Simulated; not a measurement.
Starting geometry of a relaxation: Ti(OH)3 (intended: SMILES [OH][Ti]([OH])[OH]), torsions set: O2-Ti1-O4-H5 = 120 deg, O2-Ti1-O6-H7 = 120 deg.

```xyz
7

Ti     0.0927    -0.0916     0.0021
O      1.5546    -0.3056    -0.8520
H      2.2533    -0.0493    -1.4570
O     -0.2849    -0.8755     1.4975
H     -0.4943    -0.5563     2.3801
O     -1.1040     0.9607    -0.6374
H     -2.0177     0.9176    -0.9334
```
Charge 0, spin multiplicity 2.

Q: Does this structure survive relaxation with PBE0/def2-TZVP, unrestricted, and what comes out?

A: After 13 energy evaluations the energy has fallen by 59.0 kJ/mol and the intended bonds are there. The end point (C2v): first-order saddle, 55i cm⁻¹. The torsion O2-Ti1-O4-H5 now reads 180°; Ti1-O6-H7 has become practically linear, so the other set torsion is no longer defined. The lowest imaginary mode moves mainly H5, H7, H3.
Displaced along the imaginary mode, the structure relaxes by a further 1.72 kJ/mol and now the bonds are those of the previous point (now against before: sorted bond angles differing by up to 28°). The end point (C3h): minimum. The set torsions now read 0, -180°.

Final geometry:
```xyz
7

Ti    -0.0016    -0.0069     0.0176
O      1.6141    -0.2565    -0.7434
H      2.2168    -0.1561    -1.4758
O     -0.3166    -0.6141     1.6862
H     -0.0332    -1.0588     2.4808
O     -1.3030     0.8500    -0.8902
H     -2.1903     1.1941    -0.9520
```

At the end point <S²> = 0.75. The multiplicity was held at 2; other spin states were not compared, and one may lie lower. Bonds are judged by distance (1.2 times the sum of covalent radii, 1.32 for bridging hydrogen, 1.5 where pieces are held stiffly; atoms across a flat four-ring of two O, N, S or halogen bridges, and doubly bridged s-block atoms, are not joined).

The first relaxation and Hessian took about 7 core-minutes (a rough figure).
